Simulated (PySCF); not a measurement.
A side-by-side comparison of computed properties.

First species: C3H7FSi.
Structure used (PBE0-D3(BJ)/def2-SVP), in Å, numbered top down from 1:
```
atom  x, y, z in Å
C1     1.394   -0.768   -0.016
C2     0.168   -0.040    0.481
Si3   -1.603   -0.212   -0.127
C4    -0.353    1.183   -0.254
F5    -0.451    2.342    0.458
H6     1.344   -0.946   -1.102
H7     1.499   -1.749    0.470
H8     2.311   -0.189    0.183
H9     0.158    0.143    1.566
H10   -1.913   -1.000   -1.348
H11   -2.672   -0.140    0.899
H12    0.109    1.358   -1.237
```

Second species: C₃H₃F₃.
Atom-mapped SMILES: `[F:1]/[CH:2]=[CH:3]\[CH:4]([F:5])[F:6]` (hydrogens: H7 on C2; H8 on C3; H9 on C4)

Cartesian coordinates in Å at the PBE0-D3(BJ)/def2-SVP level; atoms count from 1:
```
atom  x, y, z in Å
F1     1.207    1.546   -0.654
C2     1.348    0.386   -0.026
C3     0.320   -0.409    0.251
C4    -1.090   -0.091   -0.103
F5    -1.852   -0.066    1.017
F6    -1.596   -1.056   -0.907
H7     2.389    0.168    0.230
H8     0.504   -1.353    0.769
H9    -1.190    0.879   -0.616
```

Levels: CAM-B3LYP/def2-SVPD for dipole moment, HOMO energy, LUMO energy, HOMO–LUMO gap, static isotropic polarisability and electronic spatial extent ⟨r²⟩ about the centre of nuclear charge; TDDFT CAM-B3LYP/def2-SVPD for lowest singlet excitation; TDA CAM-B3LYP/def2-SVPD for lowest triplet excitation (Tamm–Dancoff); ΔSCF CAM-B3LYP/def2-SVPD for vertical ionisation energy; PBE0-D3(BJ)/def2-SVP for rotational constant A and rotational constant C. Geometries: PBE0-D3(BJ)/def2-SVP. All species are isolated and taken at one optimised geometry, non-relativistic unless stated; the electronic structure was computed with PySCF and density fitting.

The conformers computed, where there is a choice (atom-mapped SMILES and torsion angles):
- `[F:1]/[CH:2]=[CH:3]\[CH:4]([F:5])[F:6]`: C2–C3–C4–F5 -121°

Values for the first species:

```
Dipole moment                                                     : 2.01 D
HOMO energy                                                       : -8.22 eV
LUMO energy                                                       : 0.94 eV
HOMO–LUMO gap                                                     : 9.16 eV
Lowest singlet excitation                                         : 6.25 eV
Lowest triplet excitation (Tamm–Dancoff)                          : 4.85 eV
Static isotropic polarisability                                   : 65.4 au
Vertical ionisation energy                                        : 9.07 eV
Electronic spatial extent ⟨r²⟩ about the centre of nuclear charge : 579 bohr²
Rotational constant A                                             : 4.520 GHz
Rotational constant C                                             : 2.237 GHz
```

**Question.** Estimate the same properties for the second species, and the change in each.

**Answer.** 
| property | first | second | second less first |
| --- | --- | --- | --- |
| dipole moment | 2.01 D | 2.34 D | +0.33 D |
| HOMO energy | -8.22 eV | -9.82 eV | -1.60 eV |
| LUMO energy | 0.94 eV | 0.49 eV | -0.45 eV |
| HOMO–LUMO gap | 9.16 eV | 10.31 eV | +1.15 eV |
| lowest singlet excitation | 6.25 eV | 7.52 eV | +1.27 eV |
| lowest triplet excitation (Tamm–Dancoff) | 4.85 eV | 4.37 eV | -0.48 eV |
| static isotropic polarisability | 65.4 au | 40.3 au | -25.1 au |
| vertical ionisation energy | 9.07 eV | 10.97 eV | +1.90 eV |
| electronic spatial extent ⟨r²⟩ about the centre of nuclear charge | 579 bohr² | 597 bohr² | +18 bohr² |
| rotational constant A | 4.520 GHz | 6.889 GHz | +2.369 GHz |
| rotational constant C | 2.237 GHz | 1.921 GHz | -0.316 GHz |

On the first: No computed singlet falls in the visible range (750 to 380 nm, 1.65 to 3.26 eV); S1 lies 2.99 eV above its blue end. The principal polarisabilities are 56.9, 62.2 and 77.1 au; their mean is the isotropic value.

On the second: In wavenumbers S1 is 60600 cm⁻¹ (1 eV = 8065.54 cm⁻¹). A dipole of 2.34 D is allowed in Cs, and pure rotational transitions are dipole-allowed.

Wall-clock times with 9 to 12 atoms in the input: PBE0-D3(BJ)/def2-SVP geometry optimisation (2 runs), 37 to 56 s each; TDDFT CAM-B3LYP/def2-SVPD (2 runs), 53 to 63 s each. They ran on one thread of Arm Neoverse N1 (where recorded). The times give a sense of scale, and aren't a controlled comparison. Some hosts were shared with other jobs, which can slow a run.
